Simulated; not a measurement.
Reactions of `CO[Si](F)(F)C#N`.

Isolated molecules relaxed with PBE0-D4/def2-TZVP; ΔE leaves out vibrations. CCSD(T)/CBS adds triple-zeta CCSD(T) − MP2 to the extrapolated MP2 energy (def2 sets, frozen cores). This one scheme is used for every species. One conformer a species, not always the lowest.

```
                                              reaction  MP2/CBS(def2) (kJ/mol)
    `CO[Si](F)(F)C#N` + H–F → `N#C[Si](F)(F)F` + CH₃OH                     -20
            `CO[Si](F)(F)C#N` → `N#C[SiH](F)F` + `C=O`                     238
  `CO[Si](F)(F)C#N` + CH₃OH → `CO[Si](F)(C#N)OC` + H–F                      23
 `CO[Si](F)(F)C#N` + CH₃NH₂ → `CN[Si](F)(F)OC` + `C#N`                     -43
  `CO[Si](F)(F)C#N` + CH₃SH → `CO[Si](F)(F)SC` + `C#N`                     -31
       `CO[Si](F)(F)C#N` + H₂ → `N#C[SiH](F)F` + CH₃OH                     110
                `CO[Si](F)(F)C#N` → `F[Si]F` + `COC#N`                     391
     `CO[Si](F)(F)C#N` + NH₃ → `CO[Si](N)(F)F` + `C#N`                     -40
     `CO[Si](F)(F)C#N` + H₂S → `CO[Si](F)(F)S` + `C#N`                     -27
`CO[Si](F)(F)C#N` + `C#N` → `N#C[Si](F)(F)C#N` + CH₃OH                     106
```

Question: Give the CCSD(T)/CBS values in the same order. (Estimate.)

Answer: the program gave: -22, 230, 26, -44, -28, 105, 373, -41, -25, 107 kJ/mol.

Largest T1 diagnostic: 0.015, for `C=O`.

Wall-clock times of runs on species here (2 to 14 atoms): PBE0-D4/def2-TZVP relaxation (20 runs), 0.15 s to 2.5 min each on 2 to 4 threads, plus one NVIDIA H100 GPU for 3 of the runs; PBE0-D4/def2-TZVP vibrational analysis (17 runs), 0.15 s to 4.9 min each on 2 to 4 threads. They ran on various AMD EPYC, Arm Neoverse and Intel Xeon processors (where recorded). Some hosts and some GPUs were shared with other jobs. The program was a development build.
